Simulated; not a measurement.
`[F][Zn][CH2]S` + `[CH2]1[SiH2][GeH2]1` → `[F][Zn][GeH]1[CH2][SiH2]1` + CH₃SH at 700 K and 1 bar (formal exchange of groups at a Zn–C bond).

Gas-phase electronic energies from the program, PBE0-D4/def2-TZVP geometries. CBS: MP2 limit from def2 TZ/QZ plus the TZ coupled-cluster correction, frozen cores. This one scheme is used for every species. For Ge outer-core shells are correlated without core-valence functions, which leaves a few kJ/mol of doubt a bond. Scalar relativity is left out up to krypton. Each species was taken in one conformer, which may not be the lowest.

```tsv
species	CCSD(T)/CBS energy (Eh)	H − E (kJ/mol)	S (J/(mol·K))
`[F][Zn][CH2]S`	-2315.83169	160.4	421.6
`[CH2]1[SiH2][GeH2]1`	-2406.80649	218.1	409.2
`[F][Zn][GeH]1[CH2][SiH2]1`	-4284.44560	227.5	524.1
CH₃SH	-438.22835	160.2	309.0
```

H − E and S are ideal-gas, rigid-rotor, harmonic terms from PBE0-D4/def2-TZVP, for one conformer and one mirror image of each species. 1 Eh = 2625.50 kJ/mol, R = 8.31446 J/(mol·K).

**Question.** By hand: ΔE, ΔH, ΔS and ΔG.

**Answer.** ΔE = (-4284.44560) + (-438.22835) − (-2315.83169) − (-2406.80649) = -0.03577 Eh = -93.9 kJ/mol. Δ(H − E) = 227.5 + 160.2 − 160.4 − 218.1 = 9.2, so ΔH = -84.7 kJ/mol. ΔS = 524.1 + 309.0 − 421.6 − 409.2 = 2.3 J/(mol·K). ΔG = -84.7 − 700 × (2.3)/1000 = -86.3 kJ/mol.

**Question.** By hand: the equilibrium constant, and the temperature at which ΔG would vanish if ΔH and ΔS stayed fixed.

**Answer.** log₁₀ K = −ΔG/(RT ln 10) = 6.4. ΔH and −TΔS have one sign here, so there is no such temperature. One of them is within its doubt of zero, so this could turn.

The number of gas molecules stays the same, so ΔS is small and ΔH decides. A doubt of 5 kJ/mol in ΔE shifts log₁₀ K by 0.4 here. Other conformers and mirror images would add mixing entropy, several J/(mol·K) or more a flexible species. Modes under 60 cm⁻¹, often nearly free rotors, make the harmonic entropy too high. These are equilibria of isolated gas molecules and say nothing of rates. Largest T1 diagnostic: 0.016 (customary marks: 0.02 for closed shells, 0.045 for open ones).

Wall-clock times of runs on species here (6 to 10 atoms): PBE0-D4/def2-TZVP relaxation (4 runs), 2.7 to 47 s each on 2 to 4 threads, plus one NVIDIA H100 GPU for one of the runs; PBE0-D4/def2-TZVP vibrational analysis (4 runs), 7.5 s to 2 min each on 2 to 4 threads, plus one NVIDIA H100 GPU for one of the runs. They ran on AMD EPYC 7R13 or Intel Xeon 6975P-C (where recorded). Some hosts and some GPUs were shared, so the times are rough. The program was a development build.
